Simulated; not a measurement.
Sg II, 105 electrons, occupied as [Rn] 5f14 6d3 7s2. All-electron calculation, Dirac Kohn-Sham, PBE, spin-unpolarised, spherical densities, finite nucleus; open shells fill j = l - 1/2 first; Fermi nuclear charge, rms radius 5.97 fm (estimated from 0.836 A^(1/3) + 0.57 fm). Program: a radial shooting solver on a logarithmic mesh with Libxc functionals.

Unscreened Slater integrals over Kohn-Sham orbitals (cm^-1). Large and small components are both included. Empty in this configuration: 6d5/2.

| integral | value |
|---|---|
| F0(6d3/2,6d3/2) | 94950 |
| F2(6d3/2,6d3/2) | 49559 |
| F0(6d3/2,7s1/2) | 78551 |
| G2(6d3/2,7s1/2) | 28592 |
| F0(6d3/2,5f7/2) | 119990 |
| F2(6d3/2,5f7/2) | 35590 |
| G3(6d3/2,5f7/2) | 12701 |
| G5(6d3/2,5f7/2) | 9821.5 |
| F0(6d3/2,5f5/2) | 120370 |
| F2(6d3/2,5f5/2) | 34656 |
| G1(6d3/2,5f5/2) | 14377 |
| G3(6d3/2,5f5/2) | 11786 |
| F0(6d3/2,6d5/2) | 91443 |
| F2(6d3/2,6d5/2) | 47474 |
| G2(6d3/2,6d5/2) | 47275 |
| G4(6d3/2,6d5/2) | 31164 |
| F0(7s1/2,7s1/2) | 70285 |
| F0(7s1/2,5f7/2) | 89457 |
| G3(7s1/2,5f7/2) | 4119.4 |
| F0(7s1/2,5f5/2) | 89642 |
| G3(7s1/2,5f5/2) | 3937.5 |
| F0(7s1/2,6d5/2) | 76797 |
| G2(7s1/2,6d5/2) | 31110 |
| F0(5f7/2,5f7/2) | 226990 |
| F2(5f7/2,5f7/2) | 114010 |
| F4(5f7/2,5f7/2) | 75186 |
| F6(5f7/2,5f7/2) | 55529 |
| F0(5f7/2,5f5/2) | 230040 |
| F2(5f7/2,5f5/2) | 115550 |
| F4(5f7/2,5f5/2) | 76241 |
| G2(5f7/2,5f5/2) | 115280 |
| G4(5f7/2,5f5/2) | 76092 |
| G6(5f7/2,5f5/2) | 56221 |
| F0(5f7/2,6d5/2) | 112630 |
| F2(5f7/2,6d5/2) | 30992 |
| F4(5f7/2,6d5/2) | 15099 |
| G1(5f7/2,6d5/2) | 12367 |
| G3(5f7/2,6d5/2) | 10199 |
| G5(5f7/2,6d5/2) | 7951.8 |
| F0(5f5/2,5f5/2) | 233230 |
| F2(5f5/2,5f5/2) | 117280 |
| F4(5f5/2,5f5/2) | 77443 |
| F0(5f5/2,6d5/2) | 112950 |
| F2(5f5/2,6d5/2) | 30126 |
| F4(5f5/2,6d5/2) | 14448 |
| G1(5f5/2,6d5/2) | 11175 |
| G3(5f5/2,6d5/2) | 9434.0 |
| G5(5f5/2,6d5/2) | 7413.2 |
| F0(6d5/2,6d5/2) | 88331 |
| F2(6d5/2,6d5/2) | 45943 |
| F4(6d5/2,6d5/2) | 30232 |

Time and hardware: the run behind this needed 0.21 s on one thread (processor not recorded).
